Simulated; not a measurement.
Consider the substitution at a C–C bond: `C=C(C)[SiH2][SiH3]` + NH₃ → `C=C(N)[SiH2][SiH3]` + CH₄.

Calculated with an electronic-structure code (gas phase, PBE0-D4/def2-TZVP geometries, no zero-point term in ΔE). CBS: MP2 limit from def2 TZ/QZ plus the TZ coupled-cluster correction, frozen cores. This one scheme is used for every species. DFT in def2-TZVPP. B3LYP here is the variant with VWN-RPA as its local correlation; programs differ in this. HSE06 is defined as in plane-wave codes. Each species was taken in one conformer, which may not be the lowest.

`C=C(C)[SiH2][SiH3]`:

Cartesian coordinates in Å:
```
C 0.276 -2.082 -0.583
C 0.485 -0.769 -0.496
C 0.744 0.075 -1.708
Si 0.430 0.068 1.177
Si -1.382 1.549 1.304
H 0.284 -2.596 -1.542
H 0.092 -2.696 0.293
H 0.744 -0.525 -2.621
H 1.709 0.586 -1.632
H -0.014 0.859 -1.815
H 1.681 0.850 1.399
H 0.313 -0.962 2.245
H -2.667 0.812 1.164
H -1.304 2.558 0.211
H -1.390 2.273 2.604
```

NH₃:

Z-matrix (Å, degrees):
```
N
H 1 1.013
H 1 1.013 2 107.1
H 1 1.013 2 107.1 3 -114.5
```

`C=C(N)[SiH2][SiH3]`:

Cartesian coordinates in Å:
```
C 0.842 -0.232 1.507
C -0.063 0.591 0.962
N -0.525 1.742 1.580
Si -0.891 0.142 -0.664
Si 0.375 -1.405 -1.874
H 1.121 -1.159 1.025
H 1.312 -0.018 2.464
H -0.834 2.484 0.974
H 0.018 2.076 2.362
H -1.042 1.394 -1.466
H -2.267 -0.374 -0.424
H -0.350 -1.780 -3.119
H 1.691 -0.820 -2.248
H 0.612 -2.641 -1.080
```

CH₄:

```xyz
5

C     0.000    0.000    0.000
H     1.003    0.355    0.233
H    -0.298   -0.752    0.730
H    -0.008   -0.438   -0.998
H    -0.698    0.836    0.035
```

```json
{"level": "BLYP-D4", "ΔE (kcal/mol)": "-0.4", "difference from CCSD(T)/CBS": "-3.2"}
{"level": "r2SCAN-D4", "ΔE (kcal/mol)": "-0.3", "difference from CCSD(T)/CBS": "-3.1"}
{"level": "B97M-V", "ΔE (kcal/mol)": "0.8", "difference from CCSD(T)/CBS": "-2.0"}
{"level": "HSE06-D4", "ΔE (kcal/mol)": "0.5", "difference from CCSD(T)/CBS": "-2.3"}
{"level": "revPBE", "ΔE (kcal/mol)": "-0.2", "difference from CCSD(T)/CBS": "-3.0"}
{"level": "BLYP", "ΔE (kcal/mol)": "-0.7", "difference from CCSD(T)/CBS": "-3.5"}
{"level": "B3LYP", "ΔE (kcal/mol)": "-0.1", "difference from CCSD(T)/CBS": "-2.9"}
{"level": "RPA@PBE/def2-TZVPP", "ΔE (kcal/mol)": "2.4", "difference from CCSD(T)/CBS": "-0.4"}
{"level": "HF/def2-QZVPP", "ΔE (kcal/mol)": "2.2", "difference from CCSD(T)/CBS": "-0.6"}
{"level": "MP2/def2-QZVPP", "ΔE (kcal/mol)": "2.8", "difference from CCSD(T)/CBS": "0.0"}
{"level": "CCSD(T)/CBS", "ΔE (kcal/mol)": "2.8", "difference from CCSD(T)/CBS": "0"}
```

**Question.** What do rigid-rotor, harmonic-oscillator terms from PBE0-D4/def2-TZVP frequencies (298.15 K, 1 bar) make of the CCSD(T)/CBS value? (An estimate is asked.)

**Answer.** Computed: ΔZPE = -0.3 kcal/mol, ΔH = +2.3 kcal/mol, ΔS = -12 J/(mol·K), ΔG = +3.2 kcal/mol. Modes under 50 cm⁻¹ make the entropy rough.

Largest T1 diagnostic among the species: 0.013.

From BLYP to BHLYP (50 % exact exchange), in def2-TZVPP and without D4, ΔE moves by +1.5 kcal/mol. Leaving LDA and LC-ωPBE aside and taking each functional with its dispersion term where it has one, the values, not all of them listed here, spread over 2.0 kcal/mol, from PBE-D4 to PBE-QIDH. LDA lies −1.7 kcal/mol from PBE without D4.

CCSD(T)/CBS has its own doubt, a few kJ/mol and more with outer-core shells, so smaller differences from it don't rank the levels.

Wall times of runs on species here (4 to 15 atoms): BLYP-D4/def2-TZVPP single point (4 runs), 0.25 to 3 s each on 2 to 4 threads; PBE-D4/def2-TZVPP single point (4 runs), 0.3 to 3.9 s each on 2 to 4 threads; r2SCAN-D4/def2-TZVPP single point (4 runs), 0.6 to 7 s each on 2 to 4 threads; CCSD(T)/def2-QZVPP single point (2 runs), 4.8 to 10 s each on 2 threads; MP2/def2-QZVPP single point (2 runs), 34 to 43 s each on 4 threads; CCSD(T)/def2-TZVPP single point (4 runs), 0.55 s to 18 min each on 2 to 4 threads. They ran on AMD EPYC 7R13 or Arm Neoverse V2 (where recorded). Some hosts were shared, so the times are rough. The program was a development build.
